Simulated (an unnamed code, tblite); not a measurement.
Species of one formula, Li4H4 (singlet), each relaxed with PBE-D4/def2-TZVP in the unnamed code.

The xTB rows come from tblite. LC-ωPBE has ω = 0.4 bohr⁻¹. Correlated methods freeze no core orbitals; core or outer-core shells of Li are correlated, in sets that lack core-valence functions.

Other spin states weren't relaxed.

A: (LiH)4 cube (Li₄H₄)

```tsv
atom	x (Å)	y (Å)	z (Å)
Li1	1.140	-0.245	0.983
Li2	0.180	1.364	-0.658
Li3	-1.330	-0.033	0.745
Li4	0.010	-1.086	-1.071
H5	1.433	0.035	-0.803
H6	-0.011	1.170	1.153
H7	-0.194	-1.470	0.709
H8	-1.228	0.264	-1.059
```

B: Li₄H₄ (relaxed from a model of (LiH)4 ring, whose bonding it doesn't keep)

Cartesian coordinates in Å:
```
Li -1.115 1.601 0.822
Li -0.035 -0.987 1.877
Li 1.107 -1.605 -0.824
Li 0.044 0.992 -1.874
H -0.878 0.467 2.056
H 0.817 -1.975 0.802
H 0.876 -0.468 -2.057
H -0.816 1.976 -0.802
```

Task: Estimate their order by electronic energy at CCSD(T)/def2-TZVPP, counted from the lowest.

Result: A (0.0) < B (7.0), in kcal/mol.

Task: Do the other levels pick the same lowest one?

Result: Not HF/def2-TZVP. Energies above each level's lowest (kcal/mol):

```csv
level,A,B
GFN1-xTB,0.0,23.1
GFN2-xTB,0.0,8.3
HF/def2-TZVP,0.1,0.0
HF/def2-TZVPP,0.0,1.1
PBE-D4/def2-SVP,0.0,11.0
PBE-D4/def2-TZVP,0.0,10.7
BLYP-D4/def2-TZVP,0.0,6.0
r2SCAN-D4/def2-TZVP,0.0,10.6
PBE0-D4/def2-SVP,0.0,10.8
PBE0-D4/def2-TZVP,0.0,10.6
BHLYP-D4/def2-TZVP,0.0,6.1
LC-ωPBE/def2-TZVP,0.0,9.9
MP2/def2-TZVP,0.0,5.8
MP2/def2-TZVPP,0.0,6.7
CCSD/def2-TZVPP,0.0,6.3
CCSD(T)/def2-TZVPP,0.0,7.0
```
Point groups (tolerance 0.1 Å): A Td, B D4h.

Run times (inputs of 8 atoms), wall time on Arm Neoverse V1: CCSD(T)/def2-TZVPP single point in the unnamed code (2 runs), 7.5 s each on 2 threads. The times give a sense of scale. The hosts were shared, and the unnamed code was a development build.
